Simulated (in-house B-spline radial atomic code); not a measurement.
Orbital energies and mean radii along the 16-electron series, configuration [Ne] 3s2 3p4. The effective charge is n√(-2ε), a non-relativistic measure. Computed with an all-electron radial atomic-structure program (B-spline basis): Dirac-Hartree-Fock, average of the configuration, finite nuclei.

For ions that NIST doesn't list, the configuration is carried over from the isoelectronic series.

| ion | Z | energy of 2p1/2 (Eh) | mean radius of 2p1/2 (bohr) | energy of 3p1/2 (Eh) | mean radius of 3p1/2 (bohr) | energy of 2p3/2 (Eh) | mean radius of 2p3/2 (bohr) | effective charge of 2p1/2 |
| --- | --- | --- | --- | --- | --- | --- | --- | --- |
| Md85+ | 101 | -1316.98 | 0.038463 | -522.79 | 0.11154 | -1086.07 | 0.049628 | 102.64 |
| No86+ | 102 | ? | ? | ? | ? | ? | ? | ? |
| Lr87+ | 103 | -1390.86 | 0.037042 | -551.35 | 0.10803 | -1134.85 | 0.048517 | 105.48 |
| Rf88+ | 104 | -1429.19 | 0.036345 | -566.1 | 0.10631 | -1159.67 | 0.047978 | 106.93 |
| Db89+ | 105 | ? | ? | ? | ? | ? | ? | ? |
| Sg90+ | 106 | -1508.8 | 0.034972 | -596.6 | 0.10294 | -1210.17 | 0.04693 | 109.87 |
| Bh91+ | 107 | -1550.16 | 0.034296 | -612.36 | 0.10129 | -1235.85 | 0.046421 | 111.36 |
| Hs92+ | 108 | -1592.62 | 0.033627 | -628.49 | 0.099663 | -1261.83 | 0.045921 | 112.88 |
| Mt93+ | 109 | ? | ? | ? | ? | ? | ? | ? |
| Ds94+ | 110 | -1681 | 0.032308 | -661.89 | 0.096464 | -1314.65 | 0.044949 | 115.97 |
| Rg95+ | 111 | -1727.05 | 0.031657 | -679.19 | 0.094891 | -1341.49 | 0.044475 | 117.54 |
| Cn96+ | 112 | -1774.41 | 0.031011 | -696.91 | 0.093335 | -1368.63 | 0.04401 | 119.14 |
| Fl98+ | 114 | -1873.32 | 0.029733 | -733.69 | 0.090269 | -1423.79 | 0.043105 | 122.42 |
| Mc99+ | 115 | -1925.03 | 0.0291 | -752.79 | 0.088757 | -1451.81 | 0.042664 | 124.1 |
| Lv100+ | 116 | -1978.34 | 0.028471 | -772.38 | 0.087259 | -1480.13 | 0.04223 | 125.8 |
| Ts101+ | 117 | -2033.34 | 0.027845 | -792.51 | 0.085773 | -1508.74 | 0.041804 | 127.54 |
| Og102+ | 118 | -2090.15 | 0.027222 | -813.18 | 0.084298 | -1537.65 | 0.041385 | 129.31 |

(1) Fill in the row of No86+.

(2) Fill in the row of Db89+.

(3) Fill in the row of Mt93+.

(4) How does the screening of 2p1/2 change?

## Answers

(1) energy of 2p1/2 (Eh): -1353.47; mean radius of 2p1/2 (bohr): 0.037748; energy of 3p1/2 (Eh): -536.92; mean radius of 3p1/2 (bohr): 0.10977; energy of 2p3/2 (Eh): -1110.32; mean radius of 2p3/2 (bohr): 0.049067; effective charge of 2p1/2: 104.06.

(2) energy of 2p1/2 (Eh): -1468.49; mean radius of 2p1/2 (bohr): 0.035655; energy of 3p1/2 (Eh): -581.18; mean radius of 3p1/2 (bohr): 0.10461; energy of 2p3/2 (Eh): -1184.78; mean radius of 2p3/2 (bohr): 0.047449; effective charge of 2p1/2: 108.39.

(3) energy of 2p1/2 (Eh): -1636.21; mean radius of 2p1/2 (bohr): 0.032965; energy of 3p1/2 (Eh): -644.99; mean radius of 3p1/2 (bohr): 0.098054; energy of 2p3/2 (Eh): -1288.09; mean radius of 2p3/2 (bohr): 0.04543; effective charge of 2p1/2: 114.41.

(4) Z less the effective charge goes from -1.64 at Z = 101 to -11.31 at Z = 118.

Cost: 17 timed runs behind this took 0.29 to 0.75 s of wall time each (median 0.41 s), on one thread (processor not recorded).
